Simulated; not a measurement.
The same ligand exchange along the group B, Al, Ga, In.

Program: an electronic-structure code. Geometries: PBE0-D4/def2-TZVP. ΔE: electronic, gas phase. CBS: MP2 limit from def2 TZ/QZ plus the TZ coupled-cluster correction, frozen cores. This one scheme is used for every species. Elements past krypton have def2 core potentials. For Ga, In, Se outer-core shells are correlated without core-valence functions, which leaves a few kJ/mol of doubt a bond. Scalar relativity is left out up to krypton. One conformer a species, not always the lowest.

**Question.** Order these by ΔE at CCSD(T)/CBS, lowest first. (An estimate is asked.)
A. `C[S][Ga]([F])[F]` + `C[SeH]` → `C[Se][Ga]([F])[F]` + CH₃SH
B. `CSB(F)F` + `C[SeH]` → `C[Se]B(F)F` + CH₃SH
C. `C[S][Al]([F])[F]` + `C[SeH]` → `C[Se][Al]([F])[F]` + CH₃SH
D. `C[S][In]([F])[F]` + `C[SeH]` → `C[Se][In]([F])[F]` + CH₃SH

**Answer.** D (-0.28 eV), A (-0.19 eV), C (-0.10 eV), B (+0.06 eV).

Largest T1 diagnostic: 0.016, for `C[S][In]([F])[F]`.

Wall-clock times of runs on species here: PBE0-D4/def2-TZVP vibrational analysis (10 runs), 7.5 s to 4.4 min each. They ran on 2 to 4 threads of various AMD EPYC, Arm Neoverse and Intel Xeon processors (where recorded), plus one NVIDIA H100 GPU for one of the runs. Some shared hosts and GPUs; development build.
